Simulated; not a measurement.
Cu(nacnacMe)(PH3) (C₇H₁₆CuN₂P), relaxed as a singlet with RKS r2SCAN-D4/def2-SVP, starting from the GFN2-xTB geometry. Force threshold 0.03 eV/Å.

The relaxation made no stability test and no search for a lower SCF solution.

Start:

```xyz
27

Cu    0.351   -1.294    0.146
N    -1.375   -0.554    0.311
C    -2.545   -1.334    0.645
C    -1.498    0.744    0.107
C    -2.861    1.383    0.211
C    -0.436    1.597   -0.207
C     0.932    1.348   -0.361
C     1.795    2.541   -0.690
N     1.490    0.160   -0.233
C     2.921    0.026   -0.404
H    -3.017   -0.983    1.570
H    -2.245   -2.374    0.788
H    -3.298   -1.301   -0.150
H    -3.554    0.919   -0.491
H    -3.266    1.252    1.215
H    -2.813    2.446   -0.004
H    -0.720    2.631   -0.347
H     1.197    3.440   -0.799
H     2.338    2.372   -1.620
H     2.529    2.708    0.098
H     3.476    0.670    0.286
H     3.231    0.278   -1.425
H     3.202   -1.010   -0.209
P     0.900   -3.381    0.343
H     0.157   -4.284    1.084
H     2.103   -3.788    0.892
H     1.002   -4.213   -0.756
```

```json
{"step": "1", "energy (eV)": "-64406.7868", "largest force component (eV/Å)": "1.450", "SCF passes": "24"}
{"step": "2", "energy (eV)": "-64406.9309", "largest force component (eV/Å)": "0.631", "SCF passes": "23"}
{"step": "3", "energy (eV)": "-64406.9531", "largest force component (eV/Å)": "0.176", "SCF passes": "24"}
{"step": "4", "energy (eV)": "-64406.9545", "largest force component (eV/Å)": "0.053", "SCF passes": "24"}
{"step": "5", "energy (eV)": "-64406.9548", "largest force component (eV/Å)": "0.018", "SCF passes": "24"}
```

Force components are those of the run's own axes.

End:

```xyz
27

Cu    0.3681   -1.3439    0.1747
N    -1.3778   -0.5532    0.3166
C    -2.5571   -1.3327    0.6353
C    -1.5122    0.7580    0.1117
C    -2.8845    1.3855    0.2156
C    -0.4434    1.6298   -0.2039
C     0.9376    1.3656   -0.3617
C     1.8155    2.5516   -0.6943
N     1.4927    0.1593   -0.2328
C     2.9242    0.0288   -0.4188
H    -3.0690   -0.9883    1.5555
H    -2.2680   -2.3813    0.7952
H    -3.3149   -1.3199   -0.1731
H    -3.5906    0.9226   -0.4943
H    -3.3137    1.2395    1.2213
H    -2.8495    2.4630    0.0117
H    -0.7293    2.6740   -0.3431
H     1.2262    3.4720   -0.7911
H     2.3633    2.3913   -1.6381
H     2.5792    2.7131    0.0854
H     3.5121    0.6671    0.2697
H     3.2504    0.2857   -1.4463
H     3.2216   -1.0131   -0.2330
P     0.9120   -3.3977    0.3815
H     0.1434   -4.3484    1.1262
H     2.1646   -3.8258    0.9238
H     0.9995   -4.2025   -0.7938
```

By distances, no bond broke or formed. The bond that changes most is P24–H25, from 1.38 to 1.43 Å (atoms count from 1).

No frequencies were taken in this run, so the end may be a saddle point.

It took 13 s on 2 threads of AMD EPYC 7R13 on a shared host and a share (18 GiB) of an NVIDIA H100 80GB HBM3, peak host memory 0.96 GiB.
